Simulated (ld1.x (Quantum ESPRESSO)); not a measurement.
## Plane-wave convergence, TM potential for indium

ld1.x (Quantum ESPRESSO) 7.5 input, shortened:

```
&input
   title='In', zed=49., rel=2, dft='PBE', iswitch=3,
   config='[Kr] 4d10 5s2 5p1', rel_dist='average'
 /
 &inputp
   pseudotype=2, tm=.true., lloc=2,
   nlcc=.false.
 /
3
4S  1  0   2.00   0.00  0.90  0.90  0.0
4P  2  1   6.00   0.00  1.60  1.60  0.0
4D  3  2  10.00   0.00  1.05  1.05  0.0
 &test
   configts(1)='4s2 4p6 4d10 5s2 5p1'
 /
```

Open shells are filled in proportion to 2j + 1 (rel_dist='average').

Occupied shells without a wave of their own: 5p, 5s. They enter only through the test configuration that unscreens the potential.

The pseudo-atom Hamiltonian at the reference potential is diagonalised in spherical Bessel functions j_l(qr) that vanish at 20 bohr, with q² up to the cutoff. All-electron valence levels (Ry): 4s -8.7885, 5s -0.6032, 4p1/2 -6.0766, 5p1/2 -0.2003, 4p3/2 -5.5880, 5p3/2 -0.1784, 4d3/2 -1.4060, 4d5/2 -1.3429.

Question: How do the lowest levels (Ry) of each channel move with the cutoff, and are there ghosts?

Answer:

```json
{"cutoff (Ry)": "8", "s #1": "-7.3007", "s #2": "-0.4373", "p1/2 #1": "-2.9639", "p1/2 #2": "-0.0649", "p1/2 #3": "0.0491", "p3/2 #1": "-2.8824", "p3/2 #2": "-0.0633", "d3/2 #1": "0.0184", "d3/2 #2": "0.0782", "d5/2 #1": "0.0184", "f #1": "0.0988", "f #2": "0.2198", "Σ f·Δε (mRy)": "34328.0"}
{"cutoff (Ry)": "15", "s #1": "-7.4816", "s #2": "-0.4952", "p1/2 #1": "-4.9562", "p1/2 #2": "-0.1325", "p1/2 #3": "0.0316", "p3/2 #1": "-4.6998", "p3/2 #2": "-0.1254", "d3/2 #1": "-0.1855", "d3/2 #2": "0.0498", "d5/2 #1": "-0.1855", "f #1": "0.0988", "f #2": "0.2197", "Σ f·Δε (mRy)": "20493.4"}
{"cutoff (Ry)": "25", "s #1": "-7.7389", "s #2": "-0.5055", "p1/2 #1": "-5.8697", "p1/2 #2": "-0.1834", "p1/2 #3": "0.0240", "p3/2 #1": "-5.4496", "p3/2 #2": "-0.1677", "d3/2 #1": "-0.6786", "d3/2 #2": "0.0449", "d5/2 #1": "-0.6786", "f #1": "0.0988", "f #2": "0.2197", "Σ f·Δε (mRy)": "10156.3"}
{"cutoff (Ry)": "35", "s #1": "-8.2016", "s #2": "-0.5416", "p1/2 #1": "-6.0532", "p1/2 #2": "-0.2007", "p1/2 #3": "0.0219", "p3/2 #1": "-5.5759", "p3/2 #2": "-0.1802", "d3/2 #1": "-1.0443", "d3/2 #2": "0.0436", "d5/2 #1": "-1.0443", "f #1": "0.0988", "f #2": "0.2197", "Σ f·Δε (mRy)": "4614.3"}
{"cutoff (Ry)": "50", "s #1": "-8.6258", "s #2": "-0.5839", "p1/2 #1": "-6.0755", "p1/2 #2": "-0.2051", "p1/2 #3": "0.0214", "p3/2 #1": "-5.5869", "p3/2 #2": "-0.1830", "d3/2 #1": "-1.2903", "d3/2 #2": "0.0430", "d5/2 #1": "-1.2903", "f #1": "0.0988", "f #2": "0.2197", "Σ f·Δε (mRy)": "1130.5"}
{"cutoff (Ry)": "70", "s #1": "-8.7275", "s #2": "-0.5958", "p1/2 #1": "-6.0758", "p1/2 #2": "-0.2055", "p1/2 #3": "0.0213", "p3/2 #1": "-5.5873", "p3/2 #2": "-0.1833", "d3/2 #1": "-1.3558", "d3/2 #2": "0.0429", "d5/2 #1": "-1.3558", "f #1": "0.0988", "f #2": "0.2197", "Σ f·Δε (mRy)": "246.0"}
{"cutoff (Ry)": "100", "s #1": "-8.7365", "s #2": "-0.5969", "p1/2 #1": "-6.0763", "p1/2 #2": "-0.2055", "p1/2 #3": "0.0213", "p3/2 #1": "-5.5876", "p3/2 #2": "-0.1833", "d3/2 #1": "-1.3659", "d3/2 #2": "0.0428", "d5/2 #1": "-1.3659", "f #1": "0.0988", "f #2": "0.2197", "Σ f·Δε (mRy)": "121.9"}
{"cutoff (Ry)": "140", "s #1": "-8.7757", "s #2": "-0.6023", "p1/2 #1": "-6.0763", "p1/2 #2": "-0.2055", "p1/2 #3": "0.0213", "p3/2 #1": "-5.5876", "p3/2 #2": "-0.1833", "d3/2 #1": "-1.3662", "d3/2 #2": "0.0428", "d5/2 #1": "-1.3662", "f #1": "0.0988", "f #2": "0.2197", "Σ f·Δε (mRy)": "29.5"}
{"cutoff (Ry)": "180", "s #1": "-8.7860", "s #2": "-0.6038", "p1/2 #1": "-6.0763", "p1/2 #2": "-0.2055", "p1/2 #3": "0.0213", "p3/2 #1": "-5.5876", "p3/2 #2": "-0.1833", "d3/2 #1": "-1.3662", "d3/2 #2": "0.0428", "d5/2 #1": "-1.3662", "f #1": "0.0988", "f #2": "0.2197", "Σ f·Δε (mRy)": "5.9"}
{"cutoff (Ry)": "260", "s #1": "-8.7874", "s #2": "-0.6040", "p1/2 #1": "-6.0763", "p1/2 #2": "-0.2055", "p1/2 #3": "0.0213", "p3/2 #1": "-5.5876", "p3/2 #2": "-0.1833", "d3/2 #1": "-1.3663", "d3/2 #2": "0.0428", "d5/2 #1": "-1.3663", "f #1": "0.0988", "f #2": "0.2197", "Σ f·Δε (mRy)": "2.5"}
{"cutoff (Ry)": "400", "s #1": "-8.7885", "s #2": "-0.6041", "p1/2 #1": "-6.0763", "p1/2 #2": "-0.2055", "p1/2 #3": "0.0213", "p3/2 #1": "-5.5876", "p3/2 #2": "-0.1833", "d3/2 #1": "-1.3663", "d3/2 #2": "0.0428", "d5/2 #1": "-1.3663", "f #1": "0.0988", "f #2": "0.2197", "Σ f·Δε (mRy)": "0.0"}
```

Result: no extra level below or beside the all-electron valence levels (s, p1/2, p3/2, d3/2, d5/2, f tested); 10 mRy is reached at 180 Ry and 1 mRy at 300 Ry.

The potential misses its own reference levels by up to 0.5 eV. Its largest configuration-test error is -547 meV.

Cost: the run behind this took 1.6 s (wall time) on one thread (processor not recorded).
